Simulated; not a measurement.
Pb48+, configuration [Ar] 3d10 4s2 4p2 5s2 (not the ground configuration). Method: scalar-relativistic Kohn-Sham, Wu-Cohen GGA, spin-unpolarised, spherical densities, finite nucleus; Fermi nuclear charge, rms radius 5.5012 fm; computed with a radial shooting solver on a logarithmic mesh with Libxc functionals.

Local quantities along the radius. ELF = 1/(1 + alpha^2) is the electron localisation function; alpha = (tau - tau_W)/tau_unif compares the Pauli kinetic energy density with that of the uniform gas; r v_xc is r times the local exchange-correlation potential (hartree bohr). tau is taken from the large components.

r (bohr)    ELF    alpha   r v_xc
0.001308  0.999  0.02374  -0.1590
0.001676  0.999  0.02645  -0.1834
0.002165  0.999  0.03058  -0.2135
0.002797  0.999  0.03687  -0.2490
0.003585  0.998  0.04643  -0.2884
0.00463   0.996  0.06269  -0.3332
0.005981  0.992  0.09145  -0.3803
0.007665  0.980   0.1439  -0.4251
0.009901  0.940   0.2535  -0.4668
0.01269   0.815   0.4760  -0.4996
0.01639   0.547   0.9102  -0.5266
0.02117   0.343    1.383  -0.5536
0.02713   0.373    1.295  -0.6056
0.03505   0.594   0.8275  -0.7253
0.04527   0.749   0.5791  -0.8382
0.05801   0.701   0.6533  -0.8896
0.07494   0.427    1.158  -0.8900
0.09603   0.345    1.378  -0.9198
0.124     0.625   0.7745   -1.112
0.1602    0.768   0.5502   -1.199
0.2053    0.587   0.8391   -1.091
0.2652    0.264    1.668  -0.9329
0.3399    0.346    1.374  -0.8718
0.4391    0.092    3.151  -0.7402
0.5672    0.226    1.851  -0.7500
0.7268    0.876   0.3757  -0.5955
0.9388    0.978   0.1484  -0.4932
1.213     0.978   0.1514  -0.1947

On this mesh the ELF has minima near r = 0.024, 0.085, 0.27, 0.50 bohr, which separate the shells, and maxima near 0.051 (0.75), 0.16 (0.77), 0.34 (0.35), 1.1 (0.98).

Self-consistent cycle (total energy in hartree, residual of the potential): 1: -19051.94088, 1e+02; 2: -19111.52857, 8e+01; 3: -19155.51151, 1e+00; 4: -19155.74980, 8e-01; 5: -19155.68416, 4e-03; 6: -19155.68415, 4e-04; 7: -19155.68419, 7e-05; 8: -19155.68419, 3e-05; 9: -19155.68419, 2e-05; 10: -19155.68419, 9e-06; 11: -19155.68419, 1e-07; 12: -19155.68419, 2e-08; 13: -19155.68419, 1e-08.

The run behind this took 0.11 s of wall time on one thread (processor not recorded).
